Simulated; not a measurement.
Reactions of `NC1NC[SiH2]1`.

Isolated molecules relaxed with PBE0-D4/def2-TZVP; ΔE leaves out vibrations. CCSD(T)/CBS is the MP2 limit (def2-TZVPP, def2-QZVPP) plus CCSD(T) − MP2 in def2-TZVPP, frozen cores. This one scheme is used for every species, atoms too. Double bonds are as drawn, so ΔE can hold a change between cis and trans. Functionals use def2-TZVPP. Open shells (•) are unrestricted, without spin–orbit coupling. Spin–orbit coupling would lower the free atoms: a little for C, Si. One conformer a species, not always the lowest. Close contacts that the SMILES don't draw, and that count in the energies: Si···N 2.37 Å in `NC1NC[SiH2]1`; Si···N 2.29 Å in `FC1NC[SiH2]1`.

| reaction | B2PLYP (kcal/mol) | ωB97M-V (kcal/mol) | CCSD(T)/CBS(def2) (kcal/mol) |
| --- | --- | --- | --- |
| `NC1NC[SiH2]1` → `C1NC[SiH2]N1` | -31.1 | -30.8 | -30.8 |
| `NC1NC[SiH2]1` → `C=N[SiH2]NC` | -38.7 | -34.7 | -35.7 |
| `NC1NC[SiH2]1` → `C/N=C/N[SiH3]` | -35.2 | -30.8 | -31.0 |
| `NC1NC[SiH2]1` → `NC/N=C/[SiH3]` | -3.5 | 0.6 | -0.9 |
| `NC1NC[SiH2]1` → `C[SiH2]C(=N)N` | -33.0 | -30.0 | -29.6 |
| `NC1NC[SiH2]1` → `CN(C)[Si]N` | -46.0 | -44.7 | -44.1 |
| `NC1NC[SiH2]1` → `NC(N)=C[SiH3]` | -25.5 | -22.9 | -22.3 |
| `NC1NC[SiH2]1` → `C=NCN[SiH3]` | -18.3 | -14.4 | -15.6 |
| `NC1NC[SiH2]1` → 2 C• + 8 H• + 2 N• + Si• | 1092.1 | 1110.9 | 1104.2 |
| `NC1NC[SiH2]1` + H–F → `FC1NC[SiH2]1` + NH₃ | -4.6 | -4.7 | -1.5 |

Largest T1 diagnostic: 0.013, for `C[SiH2]C(=N)N`.

Wall-clock times of runs on species here (2 to 13 atoms): PBE0-D4/def2-TZVPP single point (12 runs), 0.15 to 4.6 s each; B97M-V/def2-TZVPP single point (5 runs), 0.45 to 13 s each; PBE0-D4/def2-TZVP relaxation (12 runs), 0.76 to 52 s each; CCSD(T)/def2-TZVPP single point (12 runs), 0.25 s to 4.6 min each. They ran on 2 to 4 threads of various AMD EPYC and Arm Neoverse processors (where recorded). Some hosts were shared, so the times are rough. The program was a development build.
